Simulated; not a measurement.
A set of 12 reactions (group exchange), with CCSD(T)/CBS values in kJ/mol:

| reaction | ΔE |
| --- | --- |
| `FCN[SiH2]Cl` + `B[SiH2]C=O` → `B[SiH2][SiH2]Cl` + `O=CNCF` | 0.5 |
| `[NH2][In]([Br])[Br]` + CH₄ → `[CH3][In]([NH2])[Br]` + HBr | 145.1 |
| `FCC(F)Cl` + SiH₄ → `FCC([SiH3])Cl` + H–F | -68.6 |
| `C[O][Ge]([OH])([O]C)[O]C` + `Cl[SiH](Cl)Cl` → `C[O][Ge]([O]C)([O]C)[Si](Cl)(Cl)Cl` + H₂O | 29.5 |
| `B[CH](Cl)[Zn][F]` + `C#C` → `C#[C][Zn][F]` + `BCCl` | -15.1 |
| `C=[CH][AlH][CH3]` + `O=C[SiH2]Cl` → `C=[CH][AlH][SiH2]Cl` + `CC=O` | -15.1 |
| `C[CH](C)[Sn][Cl]` + `CCC` → `C[CH](C)[Sn][CH](C)C` + HCl | 181.5 |
| `O[SiH2]O[SiH2]F` + SiH₄ → `O[SiH2]O[SiH2][SiH3]` + H–F | 159.1 |
| `C[O][SbH][NH2]` + SiH₄ → `[NH2][SbH][SiH3]` + CH₃OH | 1.5 |
| `FC(F)O[SiH3]` + `CN[SiH2]N` → `CN[SiH](N)[SiH3]` + `OC(F)F` | 87.3 |
| `[SeH][SiH2][TeH]` + `C[CH2][AlH2]` → `C[CH2][AlH][TeH]` + `[SiH3][SeH]` | -73.1 |
| `[AlH2][C@H]1C[Si@@H]1S` + `[NH2][GaH2]` → `[NH2][GaH][AlH2]` + `S[SiH]1CC1` | 7.4 |

Isolated molecules relaxed with PBE0-D4/def2-TZVP; ΔE leaves out vibrations. CBS: MP2 limit from def2 TZ/QZ plus the TZ coupled-cluster correction, frozen cores. This one scheme is used for every species. Functionals use def2-TZVPP. B3LYP here is the variant with VWN-RPA as its local correlation; programs differ in this. Elements past krypton have def2 core potentials. For Br, Ga, Ge, In, Sb, Se, Sn, Te outer-core shells are correlated without core-valence functions, which leaves a few kJ/mol of doubt a bond. Scalar relativity is left out up to krypton. Each species was taken in one conformer, which may not be the lowest. Close contacts that the SMILES don't draw, and that count in the energies: Cl···B 2.28 Å in `B[SiH2][SiH2]Cl`.

Q: Give the mean, mean absolute and largest difference (level minus CCSD(T)/CBS, kJ/mol) for: PBE-D4, r2SCAN-D4, PBE0-D4, B3LYP-D4, B2PLYP, r2SCAN, PBE0, HF/def2-TZVPP, SCS-MP2/def2-TZVPP, CCSD(T)/def2-TZVPP, SCS-MP2/def2-QZVPP, HF/CBS(def2), MP2/CBS(def2), CCSD/CBS(def2). (Best estimate.)

A: Computed: 
```json
{"level": "PBE-D4", "mean": "-9.0", "mean absolute": "14.5", "largest": "-37.3"}
{"level": "r2SCAN-D4", "mean": "0.4", "mean absolute": "6.2", "largest": "-21.0"}
{"level": "PBE0-D4", "mean": "-7.8", "mean absolute": "11.5", "largest": "-32.1"}
{"level": "B3LYP-D4", "mean": "0.7", "mean absolute": "5.5", "largest": "15.6"}
{"level": "B2PLYP", "mean": "4.8", "mean absolute": "6.7", "largest": "16.8"}
{"level": "r2SCAN", "mean": "1.5", "mean absolute": "6.8", "largest": "-20.4"}
{"level": "PBE0", "mean": "-4.9", "mean absolute": "10.9", "largest": "-28.8"}
{"level": "HF/def2-TZVPP", "mean": "15.1", "mean absolute": "25.5", "largest": "-42.2"}
{"level": "SCS-MP2/def2-TZVPP", "mean": "4.5", "mean absolute": "7.0", "largest": "14.2"}
{"level": "CCSD(T)/def2-TZVPP", "mean": "-0.9", "mean absolute": "3.5", "largest": "7.4"}
{"level": "SCS-MP2/def2-QZVPP", "mean": "5.5", "mean absolute": "6.8", "largest": "13.8"}
{"level": "HF/CBS(def2)", "mean": "16.8", "mean absolute": "26.1", "largest": "43.4"}
{"level": "MP2/CBS(def2)", "mean": "1.6", "mean absolute": "4.3", "largest": "-11.9"}
{"level": "CCSD/CBS(def2)", "mean": "1.7", "mean absolute": "3.6", "largest": "8.9"}
```

The largest T1 diagnostic in the set is 0.017, for `C#[C][Zn][F]` (customary mark 0.02).

CCSD(T)/CBS is a level of theory with its own doubt, and the functionals carry their triple-zeta basis error, so these figures describe this set and don't rank the functionals.

Wall times of runs on species here (2 to 21 atoms): PBE-D4/def2-TZVPP single point (45 runs), 0.2 to 9 s each on 2 to 8 threads, plus one NVIDIA H100 GPU for 4 of the runs; B3LYP-D4/def2-TZVPP single point (45 runs), 0.25 to 17 s each on 2 to 8 threads, plus one NVIDIA H100 GPU for 4 of the runs; r2SCAN-D4/def2-TZVPP single point (45 runs), 0.45 to 13 s each on 2 to 8 threads, plus one NVIDIA H100 GPU for 4 of the runs; MP2/def2-QZVPP single point (32 runs), 7.5 to 40 s each on 2 to 8 threads, plus one NVIDIA H100 GPU for 5 of the runs; PBE0-D4/def2-TZVP relaxation (45 runs), 0.65 s to 1.9 min each on 2 to 8 threads, plus one NVIDIA H100 GPU for 4 of the runs; PBE0-D4/def2-TZVP vibrational analysis (35 runs), 0.8 s to 7.3 min each on 2 to 8 threads. They ran on various AMD EPYC, Arm Neoverse and Intel Xeon processors (where recorded). Some hosts and some GPUs were shared, so the times are rough. The program was a development build.
